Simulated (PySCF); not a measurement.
Intended: CH$_{4}$Be (SMILES [BeH][CH3]), singlet, geometry from GFN2-xTB (such geometries of metal compounds can be far from the true shape), CAMB3LYP/6-31+G* in PySCF.

PySCF was given this input:
```python
from pyscf import gto, scf, dft

mol = gto.M(
    atom='''
Be   -0.979686   -0.515646   -0.124762
H    -2.104771   -1.107820   -0.268040
C     0.537489    0.282901    0.068449
H     1.065746    0.027850    0.989528
H     0.472490    1.372776    0.089402
H     1.260342    0.072371   -0.722534
''',
    basis='6-31+g*',
    charge=0,
    spin=0,
    verbose=4,
)

mf = dft.RKS(mol)
mf.xc = 'camb3lyp'
mf.omega = 0
mf.kernel()
```

What the program printed (banner, timings and long lists left out):

```
PySCF version 2.14.0

[INPUT] verbose = 4
[INPUT] num. atoms = 6
[INPUT] num. electrons = 14
[INPUT] charge = 0
[INPUT] spin (= nelec alpha-beta = 2S) = 0
[INPUT] symmetry False subgroup None
[INPUT] Mole.unit = angstrom
[INPUT] Symbol           X                Y                Z      unit          X                Y                Z       unit  Magmom
[INPUT]  1 Be    -0.979686000000  -0.515646000000  -0.124762000000 AA   -1.851338228071  -0.974429717227  -0.235766010753 Bohr   0.0
[INPUT]  2 H     -2.104771000000  -1.107820000000  -0.268040000000 AA   -3.977440744927  -2.093476395316  -0.506522190428 Bohr   0.0
[INPUT]  3 C      0.537489000000   0.282901000000   0.068449000000 AA    1.015707004966   0.534605410366   0.129349863500 Bohr   0.0
[INPUT]  4 H      1.065746000000   0.027850000000   0.989528000000 AA    2.013968058351   0.052628872569   1.869936912589 Bohr   0.0
[INPUT]  5 H      0.472490000000   1.372776000000   0.089402000000 AA    0.892876696596   2.594170670376   0.168945294988 Bohr   0.0
[INPUT]  6 H      1.260342000000   0.072371000000  -0.722534000000 AA    2.381701203287   0.136761369361  -1.365391375686 Bohr   0.0

nuclear repulsion = 22.8121733048753
number of shells = 24
number of NR pGTOs = 78
number of NR cGTOs = 44
basis = 6-31+g*
ecp = {}

******** <class 'pyscf.dft.rks.RKS'> ********
method = RKS
initial guess = minao
damping factor = 0
level_shift factor = 0
DIIS = <class 'pyscf.scf.diis.CDIIS'>
diis_start_cycle = 1
diis_space = 8
diis_damp = 0
SCF conv_tol = 1e-09
SCF conv_tol_grad = None
SCF max_cycles = 50
direct_scf = True
direct_scf_tol = 1e-13
XC library pyscf.dft.libxc version 7.1.2
    S. Lehtola, C. Steigemann, M. J. T. Oliveira, and M. A. L. Marques,  SoftwareX 7, 1–5 (2018)
XC functionals = camb3lyp
    T. Yanai, D. P. Tew, and N. C. Handy,  Chem. Phys. Lett. 393, 51 (2004)
radial grids:
    Treutler-Ahlrichs [JCP 102, 346 (1995); DOI:10.1063/1.469408] (M4) radial grids

becke partition: Becke, JCP 88, 2547 (1988); DOI:10.1063/1.454033
pruning grids: <function nwchem_prune>
grids dens level: 3
symmetrized grids: False
atomic radii adjust function: <function treutler_atomic_radii_adjust>
small_rho_cutoff = 0
Set gradient conv threshold to 3.16228e-05
Initial guess from minao.
tot grids = 67072
init E= -58.2765695904543
  HOMO = -0.479651242557064  LUMO = -0.0453895427710336  gap/eV = 11.81686
cycle= 1 E= -58.4263009129907  delta_E= -0.15  |g|= 0.414  |ddm|= 1.84
  HOMO = -0.396092350860522  LUMO = 0.0126994366453925  gap/eV = 11.12379
cycle= 2 E= -58.4635969889234  delta_E= -0.0373  |g|= 0.226  |ddm|= 0.504
  HOMO = -0.471730118358419  LUMO = 0.00925913662238534  gap/eV = 13.08838
cycle= 3 E= -58.4781685239174  delta_E= -0.0146  |g|= 0.0226  |ddm|= 0.177
  HOMO = -0.467592256537983  LUMO = 0.0116572469278542  gap/eV = 13.04104
cycle= 4 E= -58.4784197032704  delta_E= -0.000251  |g|= 0.00139  |ddm|= 0.0416
  HOMO = -0.467848378591798  LUMO = 0.0114623435390902  gap/eV = 13.04271
cycle= 5 E= -58.478421168433  delta_E= -1.47e-06  |g|= 0.00025  |ddm|= 0.00397
  HOMO = -0.467963934599287  LUMO = 0.011439388591901  gap/eV = 13.04523
cycle= 6 E= -58.4784212081608  delta_E= -3.97e-08  |g|= 4.07e-05  |ddm|= 0.000638
  HOMO = -0.467961566361299  LUMO = 0.0114451405787966  gap/eV = 13.04532
cycle= 7 E= -58.4784212091143  delta_E= -9.54e-10  |g|= 6.18e-06  |ddm|= 8.4e-05
  HOMO = -0.467961216953207  LUMO = 0.0114441186669052  gap/eV = 13.04528
Extra cycle  E= -58.4784212091349  delta_E= -2.06e-11  |g|= 2.13e-06  |ddm|= 9.68e-06
converged SCF energy = -58.4784212091349
```

**Question.** Why isn't this the intended calculation, and what should change?

**Answer.** mf.omega = 0 was set on a range-separated functional. The run ends without an error, but with the wrong result: -58.47842 Eh against -55.19581 Eh for the correct input (-3.28 Eh). Mend: drop the line.
```diff
 mf.xc = 'camb3lyp'
-mf.omega = 0
 mf.kernel()
```
